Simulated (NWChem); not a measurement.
Species: BNH$_{6}$; SMILES of its parts B.N

```xyz
8

B      0.0000     0.0000     0.9258
H      1.1609     0.2125     1.2515
H     -0.7645     0.8992     1.2515
H     -0.3965    -1.1116     1.2515
N      0.0000     0.0000    -0.7099
H      0.6142    -0.7264    -1.0797
H      0.3220     0.8951    -1.0797
H     -0.9362    -0.1687    -1.0797
```
Atoms are numbered in this order, from 1.

Computed with NWChem. Pople sets run with spherical d functions. Structure relaxed at the PBE0/def2-SVP level. Atomic charges in e: unrestrained fits to the electrostatic potential beside Mulliken populations; buried atoms are poorly determined by the fit.

### Question
What does the run give for Hartree-Fock/6-31G*? Quantities: ESP B1; Mulliken B1; ESP N5; Mulliken N5; relative RMS misfit of the potential (%).

### Answer
```yaml
ESP B1: 0.25
Mulliken B1: 0.09
ESP N5: -0.21
Mulliken N5: -0.95
relative RMS misfit of the potential (%): 13
```
